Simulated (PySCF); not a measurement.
C$_{2}$Cl$_{2}$O$_{2}$Pt, triplet, at a GFN2-xTB geometry (such geometries of metal compounds can be far from the true shape) (the multiplicity is a formal guess) (core potentials on Pt). Base run: DF-PBE/def2-SVP (PySCF).

The PySCF input:
```python
from pyscf import gto, scf, dft

mol = gto.Mole()
mol.atom = '''
    Pt    0.159168   -0.041368    0.243334
    Cl    1.046350   -0.393520   -1.999471
    Cl   -2.167224    0.684836    0.285890
    O     1.123144    2.855776    0.231807
    C     0.836655    1.764806    0.343737
    O    -0.691214   -2.968035    0.428525
    C    -0.305937   -1.902740    0.467620
'''
mol.basis = 'def2-svp'
mol.ecp = {'Pt': 'def2-svp'}
mol.charge = 0
mol.spin = 2
mol.verbose = 4
mol.build()

mf = dft.UKS(mol)
mf.xc = 'pbe'
mf = mf.density_fit(auxbasis='def2-universal-jkfit')
mf.kernel()
```

Variants of this job, named by their change:

```
change                                     E (Eh)  HOMO (eV)  dipole (D)  <S^2>  core-seconds (rough)
------------------------------------  -----------  ---------  ----------  -----  --------------------
base                                  -1265.42106      -5.84        2.12  2.002                    20
functional = lc_wpbe                  -1265.56609      -9.49        3.72  2.013                    30
functional = camb3lyp                 -1265.84911      -8.18        3.10  2.009                    20
functional = blyp                     -1265.93516      -5.61        2.00  2.002                    20
functional = o3lyp                    -1266.03581      -6.33        2.66  2.005                    20
functional = hf                       -1262.43233     -10.05        5.29  2.026                     3
functional = b3lyp5                   -1265.73595      -6.65        2.65  2.006                    20
functional = x3lyp                    -1265.80070      -6.78        2.68  2.006                    20
functional = hse06                    -1265.46844      -6.67        2.89  2.006                    30
functional = pw91,pw91                -1266.00049      -5.89        2.11  2.002                    20
functional = r2scan                   -1265.86930      -6.28        2.66  2.005                    30
functional = bp86                     -1266.22520      -5.95        2.11  2.002                    20
functional = pbe0; dispersion = d3bj  -1265.42108      -7.06        2.94  2.007                    20
```

Absolute energies of different levels of theory aren't comparable as measures of quality.

Open shells are given as the SCF converged; they aren't shown to be the lowest states, and a large step between rows can be another state.
